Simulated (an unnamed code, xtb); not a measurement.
One start, two levels: tetrasilane (intended: SMILES [SiH3][SiH2][SiH2][SiH3]), torsions set: Si1-Si2-Si3-Si4 = 120 deg, Si2-Si3-Si4-H12 = 60 deg.

```xyz
14

Si     1.5591     1.9688    -1.2674
Si    -0.4594     1.1530    -0.4899
Si    -0.4894    -1.1672    -0.3018
Si    -0.8869    -1.9498     1.8384
H      1.6275     3.4248    -1.4178
H      2.6535     1.5945    -0.3656
H      1.8889     1.4032    -2.5787
H     -1.5662     1.6427    -1.3296
H     -0.7596     1.7365     0.8296
H      0.8114    -1.6818    -0.7682
H     -1.4390    -1.7812    -1.2452
H     -2.1842    -1.4921     2.3448
H     -0.8794    -3.4085     1.9787
H      0.1236    -1.4429     2.7732
```
Charge 0, spin multiplicity 1.

With GFN2-xTB as run in xtb 6.7.1 the first stationary point (very flat minimum (lowest mode 15 cm⁻¹; its symmetry is not resolved)) lies 0.37 kcal/mol below the start; the intended bonds are there; point group C2.

Problem. What does PBE0/def2-TZVP, restricted in the unnamed code give from the same start?

Solution. The same connectivity: the first stationary point (minimum) lies 3.45 kcal/mol below the start; the intended bonds are there; point group C2h.
Bond lengths (Å): Si1–Si2 2.341, Si1–H5 1.488, Si1–H6 1.488, Si1–H7 1.488, Si2–Si3 2.342, Si2–H8 1.491, Si2–H9 1.491, Si3–Si4 2.341, Si3–H10 1.491, Si3–H11 1.491, Si4–H12 1.488, Si4–H13 1.488, Si4–H14 1.488; angles (°): Si2–Si1–H5 111.1, Si2–Si1–H6 109.9, Si2–Si1–H7 109.8, H5–Si1–H6 108.7, H5–Si1–H7 108.7, H6–Si1–H7 108.6, Si1–Si2–Si3 111.6, Si1–Si2–H8 109.6, Si1–Si2–H9 109.5, Si3–Si2–H8 109.1, Si3–Si2–H9 109.1, H8–Si2–H9 107.8, Si2–Si3–Si4 111.7, Si2–Si3–H10 109.1 (the first ones only).  Bonds are judged by distance (1.2 times the sum of covalent radii, 1.32 for bridging hydrogen, 1.5 where pieces are held stiffly; atoms across a flat four-ring of two O, N, S or halogen bridges, and doubly bridged s-block atoms, are not joined).
